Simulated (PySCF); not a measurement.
## Computed vibrations of Ra(CN)2

Ra(CN)2 (singlet). PySCF 2.14.0, RKS BP86, Ra CRENBL with ECP78, C def2-SVP, N def2-SVP; non-relativistic Hamiltonian with scalar-relativistic core potentials where named; density fitting; no spin-orbit coupling. Central differences of gradients.

```xyz
5

Ra    0.0000    0.0000    0.0000
C     0.0000    0.0000    2.8197
N     0.0000    0.0000    4.0030
C     0.0000    0.0000   -2.8197
N     0.0000    0.0000   -4.0030
```

Run from Python with OMP_NUM_THREADS=2. Where DIIS fails, smearing, a level shift and second-order steps follow.
It took 25 s on 2 threads of Arm Neoverse N1, with other jobs on the host.

**Question.** What are the harmonic wavenumbers and infrared intensities?

**Answer.** Modes are labelled in D∞h; negative numbers are unstable modes, those under 60 cm⁻¹ near the noise; a finer grid moves soft modes by up to 10 cm⁻¹.
```tsv
cm⁻¹	km/mol	symmetry
-104	–	πu
-104	–	πu
27	12.1	πu
27	12.1	πu
64	0.0	πg
64	0.0	πg
246	156.5	σu+
257	0.0	σg+
2140	74.1	σu+
2141	0.0	σg+
```

**Question.** Is this a minimum?

**Answer.** No: 2 unstable; the lowest moves the atoms so:
```
Ra  -0.02  0.06  0.00
C    0.25 -0.66  0.00
N   -0.02  0.05  0.00
C    0.25 -0.66  0.00
N   -0.02  0.05  0.00
```
